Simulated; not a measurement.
All-electron atom: neutral polonium in [Xe] 4f14 5d9.75 6s2 6p4.25 (fractional occupations, a model configuration).

All-electron calculation, scalar-relativistic Kohn-Sham, PBE, spin-unpolarised, spherical densities, point nucleus. Program: a radial shooting solver on a logarithmic mesh with Libxc functionals.

Energy parts (hartree):
part                       energy
total                 -22192.4578
kinetic                25276.2219
electron-nucleus      -55550.1190
Hartree                 8484.1433
exchange-correlation    -402.7039

Orbitals (lengths in bohr, moments of r in powers of bohr):
| orbital | occ. | eigenvalue (hartree) | <r> |
|---|---|---|---|
| 1s | 2 | -3428.424 | 0.01553 |
| 2s | 2 | -618.8083 | 0.06536 |
| 2p | 6 | -527.6775 | 0.05968 |
| 3s | 2 | -150.2302 | 0.1687 |
| 3p | 6 | -124.2955 | 0.1711 |
| 3d | 10 | -98.70023 | 0.1551 |
| 4s | 2 | -34.98470 | 0.3700 |
| 4p | 6 | -26.49200 | 0.3954 |
| 4d | 10 | -16.92375 | 0.4143 |
| 4f | 14 | -6.42061 | 0.4289 |
| 5s | 2 | -6.37102 | 0.8087 |
| 5p | 6 | -3.95241 | 0.9196 |
| 5d | 9.75 | -1.26266 | 1.169 |
| 6s | 2 | -0.63935 | 2.039 |
| 6p | 4.25 | -0.21578 | 2.782 |

The highest occupied level is 6p at -5.872 eV. The density falls to 0.001 e/bohr^3 at r = 4.73 bohr.

Run time: the calculation behind this took 0.18 s of wall time on one thread (processor not recorded).
